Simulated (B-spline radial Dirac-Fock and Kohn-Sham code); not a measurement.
# Core and valence levels of Rn⁷⁰⁺

System: the Rn⁷⁰⁺ ion, [Ne] 3s2 3p4; nuclear rms radius 5.6915 fm (A = 222).

Input file task.json (cfg lists n, l and occupation; rrms is the nuclear radius in fm):

```json
{"items": [{
  "Z": 86,
  "q": 70,
  "cfg": [[1, 0, 2], [2, 0, 2], [2, 1, 6], [3, 0, 2], [3, 1, 4]],
  "A": 222,
  "rrms": 5.6915,
  "do": ["binding"]
}]}
```

Command: `python xray_run.py task.json out`

Model: Dirac-Fock (average of configuration) total-energy differences with a finite nucleus, the Breit interaction including its frequency dependence, and self-energy and vacuum-polarisation corrections. Program: a B-spline atomic structure program. The model has no electron correlation. Energies are counted from the vacuum level. Subshells whose hole state is unreliable or did not converge are left out.

All terms are in eV, carry their sign (relaxation lowers the binding energy) and add up to the binding energy; ⟨r⟩ is the mean radius of the orbital in the initial state.

```tsv
subshell	−ε (Koopmans)	relaxation	Breit	self-energy	vacuum polarisation	binding energy	⟨r⟩ (bohr)
1s	105183.5	-35.51	-378.21	-261.67	59.40	104567.5	0.015
2s	24051.9	-7.23	-45.24	-41.98	9.05	23966.5	0.062
2p1/2	23390.3	-9.89	-73.04	-2.71	0.83	23305.5	0.051
3s	9567.0	-0.84	-11.02	-11.35	2.40	9546.2	0.152
3p	8824.8	-0.89	-12.32	-1.32	0.04	8810.4	0.156
```

For the deepest level, K (1s), the Breit terms make up -0.362 % of the binding energy, QED -0.193 % and orbital relaxation -0.034 %.

Going to the tabulated ground configuration of the next ion removes an electron from M2,3 (3p), computed at 8810.4 eV. NIST lists 8570 ± 60 eV as the ionisation energy of this species (theoretical), -240.36 eV from the computed value. Where a p, d or f shell is open in either ion the computed value averages over both j values and all terms, while the table refers to the lowest levels; that difference holds spin-orbit splitting (largest in heavy or highly charged ions), term energies where several electrons share open shells, and correlation, and it can reach 10 % or more.
